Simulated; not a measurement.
Values are calculated unless marked as measured or tabulated.
Species: Rf-. Configuration: [Rn] 5f14 6d3 7s2. Level of theory: scalar-relativistic Kohn-Sham, PBE, spin-polarised, spherical densities, finite nucleus; open shells are filled with parallel spins first (spin-orbit coupling, left out, can overturn this in heavy ions); Fermi nuclear charge, rms radius 5.95 fm (estimated from 0.836 A^(1/3) + 0.57 fm); hard spherical wall at 6 bohr (a radial shooting solver on a logarithmic mesh with Libxc functionals).

Unscreened Slater integrals over Kohn-Sham orbitals (eV). They are taken over the spin-up orbitals. Empty in this configuration: 7p.

integral     value
F0(6d,6d)   9.1006
F2(6d,6d)   4.6769
F4(6d,6d)   3.0372
F0(6d,7s)   8.3311
G2(6d,7s)   3.7894
F0(6d,5f)   11.710
F2(6d,5f)   2.8654
F4(6d,5f)   1.3442
G1(6d,5f)   1.2688
G3(6d,5f)  0.96339
G5(6d,5f)  0.72813
F0(6d,6p)   11.146
F2(6d,6p)   4.6055
G1(6d,6p)   4.6518
G3(6d,6p)   2.8518
F0(6d,7p)   7.4671
F2(6d,7p)   3.5338
G1(6d,7p)   2.8843
G3(6d,7p)   2.1367
F0(7s,7s)   7.8709
F0(7s,5f)   9.8423
G3(7s,5f)  0.42003
F0(7s,6p)   9.4918
G1(7s,6p)   1.0205
F0(7s,7p)   7.2036
G1(7s,7p)   4.4375
F0(5f,5f)   26.154
F2(5f,5f)   12.984
F4(5f,5f)   8.5066
F6(5f,5f)   6.2611
F0(5f,6p)   19.277
F2(5f,6p)   7.9956
G2(5f,6p)   4.7221
G4(5f,6p)   3.5394
F0(5f,7p)   8.4910
F2(5f,7p)   1.3407
G2(5f,7p)  0.36655
G4(5f,7p)  0.32187
F0(6p,6p)   16.599
F2(6p,6p)   9.0182
F0(6p,7p)   8.2014
F2(6p,7p)   2.0866
G0(6p,7p)  0.40495
G2(6p,7p)  0.55127
F0(7p,7p)   6.7904
F2(7p,7p)   4.0723

Derived for the open shells (J is the average intra-shell exchange parameter used in DFT+U). 6d: Racah B = F2/49 - 5 F4/441 = 0.06101 eV, C = 35 F4/441 = 0.2410 eV, C/B = 3.95, F4/F2 = 0.649, J = (F2 + F4)/14 = 0.5510 eV.

The run behind this took 0.37 s of wall time on one thread (processor not recorded).
